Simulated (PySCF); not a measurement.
sulfur trioxide (O₃S), singlet, at a GFN2-xTB geometry.

Input for PySCF:
```python
from pyscf import gto, scf, dft

mol = gto.Mole()
mol.atom = '''
    O    -0.691787   -1.236790   -0.046012
    S    -0.000000    0.000000   -0.000000
    O    -0.725140    1.218401   -0.002092
    O     1.416927    0.018388    0.048104
'''
mol.basis = 'def2-svp'
mol.charge = 0
mol.spin = 0
mol.verbose = 4
mol.build()

mf = dft.RKS(mol)
mf.xc = 'm062x'
mf.kernel()
mf.analyze()
```

Problem. Predict the number of basis functions from PySCF with M062X/def2-SVP.

Solution. 60

Problem. Give the total energy at the level M062X/def2-SVP.

Solution. -623.3476 Eh

Problem. Estimate the HOMO energy that M062X/def2-SVP returns for this input.

Solution. -11.54 eV

Problem. What is the computed dipole moment (M062X/def2-SVP)?

Solution. 0.00 D
